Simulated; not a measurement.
Reactions of `[SiH3][SiH2][CH2][InH2]`.

Computed with an electronic-structure code on PBE0-D4/def2-TZVP structures; ΔE is electronic, products minus reactants. CCSD(T)/CBS adds triple-zeta CCSD(T) − MP2 to the extrapolated MP2 energy (def2 sets, frozen cores). This one scheme is used for every species. def2 core potentials past Kr. For In, Sn, Te outer-core shells are correlated without core-valence functions, which leaves a few kJ/mol of doubt a bond. Each species was taken in one conformer, which may not be the lowest.

Problem. Order these by ΔE at CCSD(T)/CBS, lowest first. (Estimate.)
A. `[SiH3][SiH2][CH2][InH2]` + `[OH][Al]([SH])[Cl]` → `[SiH3][O][Al]([SH])[Cl]` + `[SiH3][CH2][InH2]`
B. `[SiH3][SiH2][CH2][InH2]` + `[CH3][AlH][TeH]` → `[CH3][AlH][Te][SiH3]` + `[SiH3][CH2][InH2]`
C. `[SiH3][SiH2][CH2][InH2]` + H₂ → `[SiH3][CH2][InH2]` + SiH₄
D. `[SiH3][SiH2][CH2][InH2]` + H–F → `FC[SiH2][SiH3]` + `[InH3]`
E. `[SiH3][SiH2][CH2][InH2]` + `N[SiH2][SiH3]` → `[SiH3][SiH2]N[SiH2][SiH3]` + `[CH3][InH2]`
F. `[SiH3][SiH2][CH2][InH2]` + `[OH][SnH3]` → `[SiH3][SiH2][O][SnH3]` + `[CH3][InH2]`

Solution. A (-97.5 kJ/mol), F (-80.3 kJ/mol), B (-55.2 kJ/mol), E (-30.8 kJ/mol), C (-10.3 kJ/mol), D (+129.0 kJ/mol).

Largest T1 diagnostic: 0.014, for `[InH3]`.

Wall-clock times of runs on species here: PBE0-D4/def2-TZVP vibrational analysis (12 runs), 0.15 s to 4.2 min each. They ran on 2 to 4 threads of various AMD EPYC and Arm Neoverse processors (where recorded), plus one NVIDIA H100 GPU for one of the runs. Some shared hosts and GPUs; development build.
